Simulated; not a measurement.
All-electron atom: Fr in [Rn] 7s(up 0.875, down 0.125) (fractional occupations, a model configuration). All-electron calculation, non-relativistic Kohn-Sham, TPSS, spin-polarised, spherical densities, point nucleus; meta-GGA in the generalised Kohn-Sham scheme; relativity is left out, which matters for an element this heavy. Program: a radial shooting solver on a logarithmic mesh with Libxc functionals.

Local quantities along the radius. ELF = 1/(1 + alpha^2) is the electron localisation function; alpha = (tau - tau_W)/tau_unif compares the Pauli kinetic energy density with that of the uniform gas (summed over spins); 4 pi r^2 rho is in e/bohr; -r V(r) is the screened charge that the Kohn-Sham potential of spin up presents (atomic units).

| r (bohr) | ELF | alpha | 4 pi r^2 rho | -r V(r) |
|---|---|---|---|---|
| 0.0009489 | 0.999 | 0.02472 | 4.551 | 86.63 |
| 0.001122 | 0.999 | 0.02575 | 6.179 | 86.54 |
| 0.001328 | 0.999 | 0.02702 | 8.343 | 86.42 |
| 0.001571 | 0.999 | 0.02860 | 11.19 | 86.28 |
| 0.001843 | 0.999 | 0.03049 | 14.70 | 86.13 |
| 0.00218 | 0.999 | 0.03300 | 19.40 | 85.94 |
| 0.002579 | 0.999 | 0.03625 | 25.33 | 85.72 |
| 0.003051 | 0.998 | 0.04051 | 32.66 | 85.46 |
| 0.003609 | 0.998 | 0.04622 | 41.48 | 85.15 |
| 0.004236 | 0.997 | 0.05358 | 51.26 | 84.81 |
| 0.005011 | 0.996 | 0.06433 | 62.76 | 84.39 |
| 0.005927 | 0.994 | 0.07983 | 75.02 | 83.90 |
| 0.007011 | 0.990 | 0.1029 | 87.23 | 83.33 |
| 0.008228 | 0.982 | 0.1364 | 97.77 | 82.70 |
| 0.009733 | 0.964 | 0.1919 | 106.5 | 81.95 |
| 0.01151 | 0.926 | 0.2830 | 111.6 | 81.08 |
| 0.01362 | 0.842 | 0.4340 | 112.5 | 80.08 |
| 0.01611 | 0.687 | 0.6751 | 109.9 | 78.93 |
| 0.01891 | 0.504 | 0.9923 | 106.1 | 77.66 |
| 0.02237 | 0.366 | 1.317 | 103.9 | 76.15 |
| 0.02646 | 0.334 | 1.411 | 107.3 | 74.50 |
| 0.0313 | 0.410 | 1.200 | 118.2 | 72.67 |
| 0.03673 | 0.547 | 0.9099 | 134.0 | 70.73 |
| 0.04345 | 0.671 | 0.7007 | 150.7 | 68.47 |
| 0.05139 | 0.711 | 0.6374 | 159.7 | 65.92 |
| 0.0608 | 0.652 | 0.7299 | 156.6 | 63.07 |
| 0.07192 | 0.507 | 0.9863 | 144.8 | 59.97 |
| 0.0844 | 0.392 | 1.247 | 135.6 | 56.83 |
| 0.09984 | 0.411 | 1.196 | 137.2 | 53.38 |
| 0.1181 | 0.557 | 0.8910 | 148.2 | 49.74 |
| 0.1397 | 0.674 | 0.6951 | 152.9 | 45.96 |
| 0.1639 | 0.651 | 0.7328 | 139.6 | 42.13 |
| 0.1939 | 0.456 | 1.092 | 113.1 | 37.96 |
| 0.2294 | 0.312 | 1.485 | 96.03 | 33.87 |
| 0.2714 | 0.437 | 1.134 | 100.1 | 29.88 |
| 0.321 | 0.659 | 0.7187 | 109.9 | 26.01 |
| 0.3767 | 0.728 | 0.6116 | 102.9 | 22.55 |
| 0.4457 | 0.627 | 0.7716 | 76.03 | 19.06 |
| 0.5272 | 0.365 | 1.320 | 48.01 | 15.99 |
| 0.6236 | 0.277 | 1.617 | 34.20 | 13.33 |
| 0.7318 | 0.503 | 0.9940 | 31.61 | 11.23 |
| 0.8657 | 0.710 | 0.6384 | 28.95 | 9.245 |
| 1.024 | 0.668 | 0.7050 | 21.79 | 7.304 |
| 1.211 | 0.438 | 1.132 | 13.78 | 5.758 |
| 1.433 | 0.274 | 1.629 | 8.752 | 4.484 |
| 1.682 | 0.378 | 1.284 | 6.758 | 3.658 |
| 1.989 | 0.672 | 0.6988 | 5.605 | 2.931 |
| 2.353 | 0.798 | 0.5038 | 4.187 | 2.223 |
| 2.784 | 0.741 | 0.5915 | 2.589 | 1.772 |
| 3.267 | 0.468 | 1.066 | 1.344 | 1.334 |
| 3.864 | 0.130 | 2.588 | 0.6007 | 0.9879 |
| 4.571 | 0.063 | 3.842 | 0.3100 | 0.6793 |
| 5.407 | 0.232 | 1.818 | 0.2313 | 0.9179 |
| 6.397 | 0.827 | 0.4576 | 0.1939 | 0.8056 |
| 7.507 | 0.984 | 0.1272 | 0.1374 | 0.6598 |
| 8.88 | 0.999 | 0.03499 | 0.07110 | 0.4521 |
| 10.5 | 1.000 | 0.008686 | 0.02864 | 0.4195 |
| 12.43 | 1.000 | 0.001901 | 0.008730 | 0.3769 |
| 14.58 | 1.000 | 0.0004066 | 0.002035 | 0.2724 |
| 17.25 | 1.000 | 0.00007069 | 0.0002981 | 0.1568 |

On this mesh the ELF has minima near r = 0.026, 0.084, 0.23, 0.62, 1.4, 4.6 bohr, which separate the shells, and maxima near 0.051 (0.71), 0.14 (0.67), 0.38 (0.73), 0.87 (0.71), 2.4 (0.80).

The run behind this took 0.23 s on one thread (processor not recorded).
